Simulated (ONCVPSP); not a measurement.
## Transferability test, ONCV potential for Cr (Z = 24)

ONCVPSP 4.0.1 input, shortened (lines: element, Z, core and valence counts, functional; n l f; lmax; l rc ep ncon nbas qcut; lloc lpopt rc5 dvloc0; l nproj debl; icmod fcfact rcfact), PBE, scalar-relativistic:

```
  Cr 24.00    3    3        4      upf
    1    0    2.00
    2    0    2.00
    2    1    6.00
    3    0    2.00
    3    1    6.00
    3    2    4.00
    2
    0    1.25    0.00    4    8   12.00
    1    1.20    0.00    3    6   10.00
    2    1.90    0.00    3    7    9.10
    4    5    0.95    4.00
    0    1    3.60
    1    3    2.10
    2    1    2.90
    3    3.25    1.65
```

In the p channel the program set the typed energies aside and used -2.442, 0.250, 2.350 Ha.

Energies are relative to the spin-unpolarised reference configuration 3s2 3p6 3d4; without spin polarisation the order of configurations can differ from experiment.

```csv
valence configuration,charge,ΔE all-electron (eV),error AE − PS (meV)
3s2 3p6 3d5 4s1,0,-22.954,+24
3s2 3p6 3d5,+1,-16.052,+6.3
3s2 3p6 3d3,+3,30.748,+94
3s2 3p5 3d5 4s1,+1,28.559,-97
```

The ONCVPSP run behind this took 2.8 s of wall time on one thread (processor not recorded).
